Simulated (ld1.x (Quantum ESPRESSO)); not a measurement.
## BP86 TM dataset for selenium (Se), scalar-relativistic all-electron reference.

```
Element                 : Se (Z = 34)
Generator               : ld1.x (Quantum ESPRESSO) 7.5
Type                    : norm-conserving Troullier–Martins (Kleinman–Bylander form)
Functional              : BP86
Relativity              : scalar-relativistic
Frozen core             : [Ne]
Valence charge          : 24
Reference configuration : 3s2 3p6 3d10 4s2 4p3 (charge +1)
Partial waves           : 3s (bound): rc 0.70 bohr; 3p (bound): rc 0.90 bohr; 3d (bound): rc 1.20 bohr
Local potential         : the d channel
Core correction         : a·sin(br)/r model core inside 0.40 bohr
```

Occupied shells without a wave of their own: 4p, 4s. They enter only through the test configuration that unscreens the potential, and ld1.x also counts them in the model core charge.

Question: Estimate the cutoffs (Ry, on a coarse ladder) from which the occupation-weighted sum of valence levels, in a spherical-Bessel basis at the reference potential, stays within 10 and 1 mRy of its value at 400 Ry.

Answer: over 300 Ry and over 300 Ry.

Question: What does a ghost test show?

Answer: No extra level below or beside the all-electron valence levels (s, p, d, f tested).

Question: Which valence shell sets the plane-wave cutoff?

Answer: 3s: its level needs over 300 Ry to come within 1 mRy, against 300 Ry for 4s.

Question: Tests: 3s2 3p6 3d10 4s2 4p4; 3s2 3p6 3d10 4s2 4p2; 3s2 3p6 3d10 4s2 4p1; 3s1 3p6 3d10 4s2 4p4; 3s2 3p6 3d9 4s2 4p4; 3s2 3p6 3d10 4s2 4p0; 3s2 3p6 3d10 4s1 4p5. Which has the largest error in its energy relative to the reference configuration, and how large is it?

Answer: 3s2 3p6 3d10 4s2 4p0, with +6042 meV (all-electron minus pseudo) on +93.90 eV.

ld1.x takes every shell without a wave as core, so the model core holds the 4p, 4s electrons as well and exchange and correlation see them twice. This cancels in the reference configuration, but the file is broken for other ones, and its errors say nothing about a proper core correction.

The calculation behind this took 1.4 s on one thread (processor not recorded).
